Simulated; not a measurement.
The table gives one normalised radial function P(r) = r R(r) (large component) of Sg in [Rn] 5f14 6d4 7s2 (r in bohr). All-electron calculation, Dirac Kohn-Sham, Slater X-alpha with alpha = 0.79, spin-unpolarised, spherical densities, point nucleus; open shells fill j = l - 1/2 first. Program: a radial shooting solver on a logarithmic mesh with Libxc functionals.

r,P
0.002685,0.0004
0.004304,0.0012
0.0069,0.0034
0.01106,0.0097
0.01774,0.0267
0.02843,0.0655
0.04558,0.1289
0.07308,0.1616
0.1172,0.0303
0.1893,-0.2072
0.3035,-0.0541
0.4866,0.3265
0.7802,-0.0011
1.251,-0.6173
2.005,-0.6956
3.215,-0.4004
5.154,-0.1312
8.263,-0.0204

Which n and l does it have? It may be an empty orbital.

Answer. n = 6, l = 2: the number of nodes gives n - l - 1 = 3, the rise at small r points to l (for j = l - 1/2 the large component starts as r^gamma with gamma = sqrt(l^2 - (Z/c)^2) = 1.84 and the r^(l+1) term takes over further out; the orbital of l - 1 with the same j starts with the same power, but with a larger coefficient, and does not steepen), and the extent must fit the shell. The curve is that of 6d3/2; the two j differ most near the nucleus, where j = l - 1/2 has the larger amplitude, and in heavy atoms j = l - 1/2 is also the more compact. 6d3/2: eigenvalue -4.218 eV, 3 radial nodes at r = 0.124, 0.322, 0.780 bohr, <r> = 2.22 bohr, 90 % of the charge inside 3.51 bohr.

Timing: the calculation behind this took 0.31 s of wall time on one thread (processor not recorded).
